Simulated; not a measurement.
Compare A (`CN1[SiH2][SiH]1F`) with its isomer B (`N[Si]1(F)C[SiH2]1`).

Calculated with an electronic-structure code (gas phase, PBE0-D4/def2-TZVP geometries, no zero-point term in ΔE). CCSD(T)/CBS is the MP2 limit (def2-TZVPP, def2-QZVPP) plus CCSD(T) − MP2 in def2-TZVPP, frozen cores. Functionals use def2-TZVPP. One conformer a species, not always the lowest.

Problem. Which is lower in electronic energy at CCSD(T)/CBS, and by how much? (Best estimate.)

Solution. Computed: B, by 4.4 kcal/mol.

Problem. Give E(B) − E(A) in kcal/mol with PBE-D4, BLYP-D4, ωB97M-V, CCSD(T)/def2-SVP, CCSD(T)/def2-TZVPP, LDA (SPW92), B2PLYP. (Estimate.)

Solution. The program gave: PBE-D4 -4.6, BLYP-D4 -2.4, ωB97M-V -4.8, CCSD(T)/def2-SVP 0.6, CCSD(T)/def2-TZVPP -3.7, LDA (SPW92) -5.3, B2PLYP -3.1. The order is the other way round with CCSD(T)/def2-SVP.

Problem. Does the order hold for the free energy at 298.15 K (harmonic terms from PBE0-D4)? (Best estimate.)

Solution. The calculation gave: Yes: G(B) − G(A) = -4.7 kcal/mol, for one conformer each.

Largest T1 diagnostic: 0.013.

Leaving LDA and LC-ωPBE aside and taking each functional with its dispersion term where it has one, the values, not all of them listed here, spread over 3.1 kcal/mol, from B97M-V to BLYP-D4. In def2-TZVPP, CCSD(T) changes the Hartree–Fock value by −2.2 kcal/mol (the triples alone add −0.1 kcal/mol) and MP2 changes it by −2.2 kcal/mol.

Wall times of runs on species here (11 atoms): BLYP-D4/def2-TZVPP single point (2 runs), 0.8 to 2.2 s each; PBE0-D4/def2-TZVPP single point (2 runs), 1.1 to 3.6 s each; MP2/def2-QZVPP single point (2 runs), 7.5 to 24 s each; CCSD(T)/def2-TZVPP single point (2 runs), 41 s to 3 min each. They ran on 4 threads of AMD EPYC 9R45 or Arm Neoverse V1 (where recorded). Some hosts were shared, and the program was a development build.
